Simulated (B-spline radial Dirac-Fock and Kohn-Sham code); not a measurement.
## Magnetic form factor of the 5f shell of Am⁺

System: Am⁺, configuration [Rn] 5f7 7p1 (an excited configuration).

The run's input, task.json:

```json
{"items": [{
  "Z": 95,
  "q": 1,
  "cfg": [[1, 0, 2], [2, 0, 2], [2, 1, 6], [3, 0, 2], [3, 1, 6], [3, 2, 10], [4, 0, 2], [4, 1, 6], [4, 2, 10], [4, 3, 14], [5, 0, 2], [5, 1, 6], [5, 2, 10], [5, 3, 7], [6, 0, 2], [6, 1, 6], [7, 1, 1]],
  "A": 243,
  "rrms": 5.9048,
  "do": ["scatter"],
  "s": [0.0, 0.06, 0.07, 0.09, 0.11, 0.13, 0.16, 0.2, 0.24, 0.3, 0.37, 0.45, 0.55, 0.68, 0.84, 1.03, 1.27, 1.56, 1.92, 2.36, 2.9, 3.57, 4.39],
  "pz": [0, 0.1, 0.14, 0.19, 0.25, 0.34, 0.47, 0.64, 0.87, 1.2, 1.6, 2.2, 3.0, 4.1, 5.6, 7.6, 10.0, 14.0, 19.0, 26.0, 36.0],
  "hv_scatter": [5000, 10000, 20000, 30000, 50000, 100000, 500000, 1000000]
}]}
```

Run with: `python xray_run.py task.json out`

The computed values come from an atomic code on a B-spline grid: configuration-average Dirac-Fock orbitals. ⟨j_K⟩ is the integral of the 5f radial density with the spherical Bessel function j_K(4πsr), s = sin θ/λ.

| s (Å⁻¹) | ⟨j0⟩ | ⟨j2⟩ | ⟨j4⟩ | ⟨j6⟩ |
| --- | --- | --- | --- | --- |
| 0 | 1.0000 | 0.0000 | 0.0000 | 0.0000 |
| 0.06 | 0.9459 | 0.0213 | 0.0003 | 0.0000 |
| 0.07 | 0.9273 | 0.0284 | 0.0005 | 0.0000 |
| 0.09 | 0.8836 | 0.0449 | 0.0012 | 0.0000 |
| 0.11 | 0.8327 | 0.0635 | 0.0024 | 0.0001 |
| 0.13 | 0.7765 | 0.0831 | 0.0044 | 0.0002 |
| 0.16 | 0.6863 | 0.1126 | 0.0087 | 0.0006 |
| 0.2 | 0.5633 | 0.1484 | 0.0172 | 0.0017 |
| 0.24 | 0.4460 | 0.1766 | 0.0280 | 0.0037 |
| 0.3 | 0.2934 | 0.2017 | 0.0467 | 0.0087 |
| 0.37 | 0.1590 | 0.2065 | 0.0682 | 0.0170 |
| 0.45 | 0.0597 | 0.1887 | 0.0876 | 0.0282 |
| 0.55 | -0.0023 | 0.1483 | 0.1009 | 0.0421 |
| 0.68 | -0.0218 | 0.0912 | 0.1006 | 0.0559 |
| 0.84 | -0.0084 | 0.0376 | 0.0826 | 0.0632 |
| 1.03 | 0.0124 | 0.0051 | 0.0532 | 0.0595 |
| 1.27 | 0.0223 | -0.0040 | 0.0226 | 0.0442 |
| 1.56 | 0.0172 | 0.0021 | 0.0036 | 0.0239 |

Radial moments of the shell: ⟨r²⟩ = 2.117, ⟨r⁴⟩ = 10.16, ⟨r⁶⟩ = 101.3 in powers of bohr.
